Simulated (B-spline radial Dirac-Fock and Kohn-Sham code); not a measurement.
Scattering functions of Ra⁵⁴⁺

System: the Ra⁵⁴⁺ ion in the configuration [Ar] 3d10 4s2 4p4.

The run's input, task.json:

```json
{"items": [{
  "Z": 88,
  "q": 54,
  "cfg": [[1, 0, 2], [2, 0, 2], [2, 1, 6], [3, 0, 2], [3, 1, 6], [3, 2, 10], [4, 0, 2], [4, 1, 4]],
  "A": 226,
  "rrms": 5.7211,
  "do": ["scatter"],
  "s": [0.0, 0.05, 0.1, 0.15, 0.2, 0.25, 0.3, 0.35, 0.4, 0.45, 0.5, 0.6, 0.7, 0.8, 0.9, 1.0, 1.1, 1.2, 1.4, 1.6, 1.8, 2.0, 2.5, 3.0, 3.5, 4.0, 5.0, 6.0],
  "pz": [0, 0.1, 0.14, 0.2, 0.28, 0.39, 0.55, 0.77, 1.1, 1.5, 2.2, 3.0, 4.3, 6.0, 8.4, 12.0, 17.0, 24.0, 33.0, 47.0, 65.0],
  "hv_scatter": [1000, 2000, 10000, 17479.3, 20000, 30000, 200000, 1000000]
}]}
```

Run with: `python xray_run.py task.json out`

These are calculated numbers from a radial atomic solver; the model is relativistic Hartree-Fock (Dirac-Fock) wave functions, averaged over the configuration. f₀ is the Fourier transform of the spherical electron density, S the Waller-Hartree incoherent function, and s = sin θ/λ. The electron scattering factor follows from the Mott-Bethe formula f_e = 0.023934 Å⁻¹·(Z − f₀)/s².

| s (Å⁻¹) | f₀ | S | f_e (Å) |
| --- | --- | --- | --- |
| 0 | 34.000 | 0.000 | – |
| 0.05 | 33.978 | 0.022 | 517.182 |
| 0.1 | 33.914 | 0.089 | 129.450 |
| 0.15 | 33.806 | 0.198 | 57.648 |
| 0.2 | 33.657 | 0.350 | 32.516 |
| 0.25 | 33.467 | 0.541 | 20.883 |
| 0.3 | 33.237 | 0.770 | 14.563 |
| 0.35 | 32.970 | 1.034 | 10.752 |
| 0.4 | 32.666 | 1.330 | 8.277 |
| 0.45 | 32.329 | 1.654 | 6.580 |
| 0.5 | 31.959 | 2.003 | 5.365 |
| 0.6 | 31.135 | 2.762 | 3.781 |
| 0.7 | 30.214 | 3.581 | 2.823 |
| 0.8 | 29.218 | 4.434 | 2.198 |
| 0.9 | 28.167 | 5.301 | 1.768 |
| 1 | 27.083 | 6.166 | 1.458 |
| 1.1 | 25.985 | 7.016 | 1.227 |
| 1.2 | 24.889 | 7.844 | 1.049 |
| 1.4 | 22.759 | 9.416 | 0.797 |
| 1.6 | 20.774 | 10.868 | 0.629 |
| 1.8 | 18.973 | 12.202 | 0.510 |
| 2 | 17.362 | 13.426 | 0.423 |
| 2.5 | 14.042 | 16.080 | 0.283 |
| 3 | 11.444 | 18.314 | 0.204 |
| 3.5 | 9.366 | 20.265 | 0.154 |
| 4 | 7.763 | 21.982 | 0.120 |
| 5 | 5.810 | 24.774 | 0.079 |
| 6 | 4.876 | 26.818 | 0.055 |

f₀ starts at the number of electrons, 34, and has fallen to half at s ≈ 2.05 Å⁻¹. The sum of ⟨r²⟩ over the electrons is 1.175 bohr². For an ion f_e diverges as s goes to zero, because of the net charge.
